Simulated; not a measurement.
All-electron atom: Re V in [Xe] 4f14 5d3. Method: Dirac Kohn-Sham, PBE, spin-unpolarised, spherical densities, finite nucleus; open shells are shared between the two j in proportion to 2j + 1; Fermi nuclear charge, rms radius 5.3698 fm; computed with a radial shooting solver on a logarithmic mesh with Libxc functionals.

Normalised radial functions P(r) = r R(r) (large component), r in bohr:

| r | 6p1/2 |
|---|---|
| 0.0006697 | 0.0019 |
| 0.001048 | 0.0030 |
| 0.001641 | 0.0049 |
| 0.002589 | 0.0083 |
| 0.004052 | 0.0142 |
| 0.006342 | 0.0249 |
| 0.009926 | 0.0432 |
| 0.01566 | 0.0716 |
| 0.02451 | 0.1034 |
| 0.03836 | 0.1133 |
| 0.06005 | 0.0521 |
| 0.09474 | -0.0933 |
| 0.1483 | -0.1562 |
| 0.2321 | 0.0594 |
| 0.3633 | 0.2347 |
| 0.5731 | -0.1107 |
| 0.8971 | -0.3858 |
| 1.404 | 0.0867 |
| 2.198 | 0.6855 |
| 3.467 | 0.5208 |
| 5.427 | 0.0997 |
| 8.494 | 0.0031 |

6p1/2 (empty): eigenvalue -31.878 eV, 4 radial nodes at r = 0.0720, 0.213, 0.517, 1.33 bohr, <r> = 2.71 bohr, 90 % of the charge inside 3.83 bohr.

Timing: the calculation behind this took 0.23 s of wall time on one thread (processor not recorded).
